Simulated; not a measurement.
Reactions of H6SeSi2, SMILES `[SiH3][SiH2][SeH]`.

Isolated molecules relaxed with PBE0-D4/def2-TZVP; ΔE leaves out vibrations. CCSD(T)/CBS adds triple-zeta CCSD(T) − MP2 to the extrapolated MP2 energy (def2 sets, frozen cores). This one scheme is used for every species. DFT in def2-TZVPP. B3LYP here is the variant with VWN-RPA as its local correlation; programs differ in this. For Ge, Se outer-core shells are correlated without core-valence functions, which leaves a few kJ/mol of doubt a bond. Scalar relativity is left out up to krypton. Each species was taken in one conformer, which may not be the lowest.

| reaction | B3LYP-D4 (kJ/mol) |
| --- | --- |
| `[SiH3][SiH2][SeH]` + `N[SiH3]` → `N[SiH2][SiH2][SeH]` + SiH₄ | -3 |
| `[SiH3][SiH2][SeH]` + `[OH][GeH]([F])[SH]` → `[OH][GeH]([SiH3])[SH]` + `F[SiH2][SeH]` | -76 |
| `[SiH3][SiH2][SeH]` + `OPO` → `OP(O)[SeH]` + `[SiH3][SiH3]` | 26 |
| `[SiH3][SiH2][SeH]` + `O[C@@H](F)[Si@H](O)F` → `OC(F)[SiH2][SiH3]` + `O[SiH](F)[SeH]` | 1 |
| `[SiH3][SiH2][SeH]` + `C=[C]([SiH3])[GeH3]` → `C=[C]([GeH3])[SeH]` + `[SiH3][SiH2][SiH3]` | 87 |
| `[SiH3][SiH2][SeH]` + `OBO` → `OBO[SiH2][SiH3]` + H₂Se | -21 |
| `[SiH3][SiH2][SeH]` + PH₃ → `P[SeH]` + `[SiH3][SiH3]` | 42 |
| `[SiH3][SiH2][SeH]` + `[F][GeH]([F])[F]` → `[F][Ge]([F])([F])[SeH]` + `[SiH3][SiH3]` | 3 |
| `[SiH3][SiH2][SeH]` + `CC` → `CC[SiH2][SeH]` + SiH₄ | 8 |
| `[SiH3][SiH2][SeH]` + `COCF` → `COC(F)[SeH]` + `[SiH3][SiH3]` | 111 |

(1) Give the CCSD(T)/CBS values in the same order. (Best estimate.)

Largest T1 diagnostic: 0.013, for `OBO[SiH2][SiH3]`.

Results:

(1) Computed: -1, -78, 35, 1, 92, -16, 47, 9, 6, 116 kJ/mol.

Wall-clock times of runs on species here (3 to 12 atoms): PBE0-D4/def2-TZVPP single point (27 runs), 0.45 to 4.9 s each on 2 to 4 threads; CCSD(T)/def2-TZVPP single point (27 runs), 1 s to 4.2 min each on 2 to 4 threads, plus one NVIDIA H100 GPU for one of the runs. They ran on various AMD EPYC, Arm Neoverse and Intel Xeon processors (where recorded). Some hosts and some GPUs were shared, so the times are rough. The program was a development build.
